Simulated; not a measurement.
# Abstraction of Cl: GeH2Cl2 + SbCl2 → GeH2Cl + SbCl3

Species: GeH2Cl2 (dichlorogermane) `[Cl][GeH2][Cl]`, singlet; SbCl2 `[Cl][Sb][Cl]`, doublet; GeH2Cl `[Cl][GeH2]`, doublet; SbCl3 (antimony trichloride) `[Cl][Sb]([Cl])[Cl]`, singlet. A radical takes Cl: the energy is the difference in strength between the Ge–Cl bond broken and the Sb–Cl bond made.

Shapes, held fixed at every level: PBE0-D4/def2-TZVP. Programs: an electronic-structure code. The zero-point and thermal change to 298 K, harmonic and unscaled (PBE0-D4/def2-TZVP), is -3.6 kJ/mol.

**Question.** Estimate ΔH(298 K) of this reaction.

**Answer.** The highest level, CCSD(T)/def2-TZVPP, gives ΔH(298 K) = +85.9 kJ/mol; the levels span +67.8 to +96.1. The column of differences is taken from that level and isn't an error. No measured value is set beside it here. Open shells run unrestricted. For atoms past krypton def2 sets carry core potentials with scalar relativity. Relativity is left out for Ge. Outer-core shells of Ge, Sb are correlated, in sets that cover them unevenly. Core time is wall time times threads, on shared x86 and Arm servers, and rough.

```
                level                    kind  ΔH(298 K) (kJ/mol)  less CCSD(T)/def2-TZVPP core time (sum over the molecules)
 r2SCAN-D4/def2-TZVPP                meta-GGA               +67.8                    -18.1                               53 s
  BHLYP-D4/def2-TZVPP           global hybrid               +78.7                     -7.2                               31 s
   PBE0-D4/def2-TZVPP           global hybrid               +71.8                    -14.1                               29 s
r2SCAN0-D4/def2-TZVPP           global hybrid               +76.4                     -9.5                               57 s
   wB97M-V/def2-TZVPP  range-separated hybrid               +77.9                     -8.0                            1.9 min
     CCSD(T)/def2-SVP   coupled cluster or CI               +94.1                     +8.2                               18 s
        CCSD/def2-SVP   coupled cluster or CI               +96.1                    +10.2                                  –
   CCSD(T)/def2-TZVPP   coupled cluster or CI               +85.9                      0.0                            3.4 min
```

Time and hardware: 32 timed runs behind this (inputs of 3 to 5 atoms) took 1.1 to 58 s of wall time each (median 6.8 s), on 2 threads (processor not recorded). For example: CCSD(T)/def2-SVP single point (4 runs), 1.1 to 3.3 s each; PBE0-D4/def2-TZVPP single point (4 runs), 2.1 to 5.5 s each; r2SCAN-D4/def2-TZVPP single point (4 runs), 4 to 11 s each; r2SCAN0-D4/def2-TZVPP single point (4 runs), 4.1 to 12 s each; CCSD(T)/def2-TZVPP single point (4 runs), 11 to 49 s each; PBE0-D4/def2-TZVP vibrational analysis (4 runs), 29 to 58 s each. The times give a sense of scale, and aren't a controlled comparison. The program was a development build.
